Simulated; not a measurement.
Consider the substitution at a C–Si bond: `O/C([SiH3])=C/S` + H₂Te → `O/C([TeH])=C\S` + SiH₄.

Isolated molecules relaxed with PBE0-D4/def2-TZVP; ΔE leaves out vibrations. CBS: MP2 limit from def2 TZ/QZ plus the TZ coupled-cluster correction, frozen cores. This one scheme is used for every species. Double bonds are as drawn, so ΔE can hold a change between cis and trans. Functionals use def2-TZVPP. def2 core potentials past Kr. For Te outer-core shells are correlated without core-valence functions, which leaves a few kJ/mol of doubt a bond. Each species was taken in one conformer, which may not be the lowest.

| level | ΔE (kJ/mol) |
| --- | --- |
| r2SCAN-D4 | 14.6 |
| ωB97X-V | 20.7 |
| r2SCAN | 14.5 |
| PBE0 | 17.7 |
| SCS-MP2/def2-TZVPP | 10.2 |
| CCSD(T)/def2-TZVPP | 15.3 |
| HF/CBS(def2) | 29.1 |
| MP2/CBS(def2) | 3.5 |

What does CCSD(T)/CBS give? (Best estimate.)

The program gave: +11.2 kJ/mol. The listed levels differ from it by 3.4, 9.5, 3.3, 6.5, -1.0, 4.1, 17.9, -7.7 kJ/mol.

Largest T1 diagnostic among the species: 0.013.

In def2-TZVPP, CCSD(T) changes the Hartree–Fock value by −15.1 kJ/mol (the triples alone add −4.0 kJ/mol) and MP2 changes it by −22.8 kJ/mol. From PBE to PBE0 (25 % exact exchange), in def2-TZVPP and without D4, ΔE moves by +6.0 kJ/mol.

CCSD(T)/CBS has its own doubt, a few kJ/mol and more with outer-core shells, so smaller differences from it don't rank the levels.

Wall-clock times of runs on species here (3 to 11 atoms): PBE0-D4/def2-TZVPP single point (4 runs), 0.25 to 3.6 s each; wB97X-V/def2-TZVPP single point (4 runs), 0.75 to 9 s each; PBE0-D4/def2-TZVP vibrational analysis (3 runs), 1.5 s to 2.8 min each; CCSD(T)/def2-TZVPP single point (4 runs), 0.75 s to 4.2 min each. They ran on 2 to 4 threads of Arm Neoverse V1 (where recorded). Some hosts were shared, so the times are rough. The program was a development build.
